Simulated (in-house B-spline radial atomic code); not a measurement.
## RPA and G0W0 on B3LYP (VWN-RPA): the bohrium ion Bh⁷⁺

Configuration [Rn] 5f14, mean-field start B3LYP (VWN-RPA). Computed with an all-electron radial atomic-structure program (B-spline basis): all electrons, scalar-relativistic (spin-free one-electron X2C), finite nucleus, each spin shell either full or empty, empty states to l = 9 with an (l + 1/2)⁻⁴ tail; G0W0 by contour deformation at full frequency.

Without the two-electron picture change, the correlation of inner shells comes somewhat too large for so heavy an element.

Command:
```bash
python run_gw.py task.json out
```
Settings (radii: box in bohr, nucleus in fm):
```
Z                        107
electrons                100
configuration            [Rn] 5f14
hamiltonian              x2c
method                   b3lyp
lmax                     9
rms_radius               5.97332
spin_polarised           False
box_radius               8.41
intervals                65
```

Time taken, with all properties: 8.7 s on 1 thread of Arm Neoverse N1 (shared host).

Energies (hartree):

| term | value |
| --- | --- |
| mean-field total | -41553.18775 |
| Hartree-Fock functional on these orbitals | -41540.56045 |
| direct second order | -11.078 |
| second-order exchange | 2.6639 |
| SOSEX correction | 2.5269 |

Task: What is the RPA correlation energy, and what remains with SOSEX?

Result: RPA gives -9.8177 hartree (-2.67 eV per electron); RPA + SOSEX gives -7.2908, and the second-order doubles -8.4137 hartree (no singles). SOSEX takes back 26 % of the RPA value.

Quasi-particle levels (eV):

```json
{"level": "5f", "occupied": "yes", "mean field": "-124.97", "Σx - vxc": "-10.36", "Σc": "?", "QP weight": "?", "G0W0": "?"}
{"level": "6p", "occupied": "yes", "mean field": "-130.15", "Σx - vxc": "-7.02", "Σc": "-1.01", "QP weight": "0.970", "G0W0": "-138.18"}
{"level": "6d", "occupied": "no", "mean field": "-79.10", "Σx - vxc": "6.67", "Σc": "-1.79", "QP weight": "0.979", "G0W0": "-74.22"}
```

G0W0 = mean field + (Σx - vxc) + Σc, with Σc (partial-wave tail included) taken at the quasi-particle energy. Only the outer levels were computed. Levels of low weight are left out.

Task: Where does G0W0 put 5f?

Result: At -134.26 eV, with Σc = 1.07 eV and a quasi-particle weight of 0.957. The tabulated removal energy is 134 ± 2.1 eV (NIST, tabulated theory); the calculation leaves out spin-orbit coupling, Breit and QED terms, and what these don't explain is the method's own error.
